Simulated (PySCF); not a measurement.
# CH7GeOPSi

The system: CH7GeOPSi, a germylene (divalent Ge1, bonded to 1 O + 1 P); neutral, singlet. The structure, one conformer, was relaxed in the gas phase by PBE0-D3(BJ)/def2-SVP. No frequency run checks that it is a minimum.

SMILES: C[O][Ge][PH][SiH3]

Coordinates in Å:
```
Ge1     1.400    1.501   -0.442
O2      1.455   -0.020   -1.364
C3      0.462   -0.932   -1.733
P4     -0.943    1.537    0.114
Si5    -0.602   -0.014    1.717
H6      0.594   -1.209   -2.792
H7     -0.558   -0.523   -1.607
H8      0.543   -1.852   -1.129
H9     -0.716    2.640    0.999
H10    -1.411    0.321    2.926
H11     0.834   -0.135    2.146
H12    -1.020   -1.342    1.180
```

Shieldings: GIAO PBE0/pcSseg-1. Shifts are against computed references at the same level: C TMS (σ 184.4 ppm), H TMS (σ 31.27 ppm), Si TMS (σ 352.0 ppm). Core levels by delta-SCF with SCAN, pcX-2 on the ionised atom and pcseg-1 elsewhere, spin-free X2C (2p3/2 is the spin-free 2p value less a third of a first-order spin-orbit splitting); from the vacuum level, for chosen atoms.

Task: Give the NMR and core-level values of the distinct atoms.

Result: 
| atoms | bonded to | σ (ppm) | δ (ppm) | core level (eV) |
| --- | --- | --- | --- | --- |
| Ge1 | 1 O + 1 P | 555.5 | - | - |
| O2 | 1 C + 1 Ge | 63.9 | - | 1s 537.59 |
| C3 | 1 O + 3 H | 121.2 | 63.2 | 1s 292.13 |
| P4 | 1 Ge + 1 Si + 1 H | 487.6 | - | 2p3/2 135.42 |
| Si5 | 1 P + 3 H | 463.0 | -111.0 | 2p3/2 106.74 |
| H6 H7 H8 | 1 C | 26.95 | 4.32 | - |
| H9 | 1 P | 29.33 | 1.93 | - |
| H10 H11 H12 | 1 Si | 27.43 | 3.83 | - |

Values are those of this one static structure, with the three H of a rotating XH3 group averaged; atoms that internal rotation interchanges would show their mean in an NMR spectrum.

Task: By CAM-B3LYP/def2-SVPD (TDDFT singlets, Tamm-Dancoff triplets, ionisation by delta-SCF), where does absorption start, and what does vertical ionisation take?

Result: The lowest singlet lies at 3.06 eV (f 0.005), the strongest of the first 6 at 5.52 eV (f 0.117), the lowest triplet at 2.28 eV; vertical ionisation takes 8.35 eV.

Shieldings and excitations lack spin-orbit coupling, which matters at and next to atoms heavier than Zn.

The 3 runs behind this took 2.4 min in all, one thread each of Arm Neoverse V1 on a shared host, launched as `OMP_NUM_THREADS=1 python cluster_run.py task.json out`.
